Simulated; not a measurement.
Someone proposes this structure and relaxes it. Ti2H8, start arrangement: direct bond, ends staggered.

```xyz
10

Ti     0.0000     0.0000    -1.6000
Ti     0.0000     0.0000     1.6000
H      1.8449     0.0000    -2.0943
H      0.0000     1.8449    -2.0943
H     -1.8449     0.0000    -2.0943
H      0.0000    -1.8449    -2.0943
H      1.3046     1.3046     2.0943
H     -1.3046     1.3046     2.0943
H     -1.3046    -1.3046     2.0943
H      1.3046    -1.3046     2.0943
```
Charge 0, spin multiplicity 1.

Level of theory: PBE0-D3(BJ)/def2-TZVP, restricted.

After 60 energy evaluations the energy has fallen by 727.9 kJ/mol and the atoms rearrange to a network that is three-dimensional, 11 bonds (2 H with 2 neighbours, 2 Ti with 6 neighbours). Against the start: Newly counted as bonds: Ti1–H7 (4.13 → 1.84 Å), Ti2–H6 (4.13 → 1.84 Å). The end point (Ci): first-order saddle, 45i cm⁻¹. The lowest imaginary mode moves mainly H6, H7, H4, H10, H3.
Followed downhill from there, the structure relaxes by a further 0.42 kJ/mol and now the bonds are those of the previous point: three-dimensional, 11 bonds (2 H with 2 neighbours, 2 Ti with 6 neighbours) (now against before: sorted bond angles differing by up to 22°; H–Ti–H–Ti torsions 0/48° against 0/2°). The end point (C2h): minimum.

Final geometry:
```xyz
10

Ti     0.1297     0.1435    -1.4975
Ti    -0.1299    -0.1436     1.4976
H      1.6492     0.3243    -2.2381
H     -0.9143     1.4219    -1.8443
H     -0.7141    -1.1975    -2.0760
H      0.0752    -1.0225    -0.0914
H     -0.0735     1.0224     0.0917
H      0.7097     1.2000     2.0759
H     -1.6501    -0.3265     2.2360
H      0.9172    -1.4186     1.8477
```

Another start of this set ends 51.1 kJ/mol lower at this level (three-dimensional, 12 bonds (3 H with 2 neighbours, 1 Ti with 6 neighbours, 1 Ti with 7 neighbours); Cs). Bonds are judged by distance (1.2 times the sum of covalent radii, 1.32 for bridging hydrogen, 1.5 where pieces are held stiffly; atoms across a flat four-ring of two O, N, S or halogen bridges, and doubly bridged s-block atoms, are not joined).
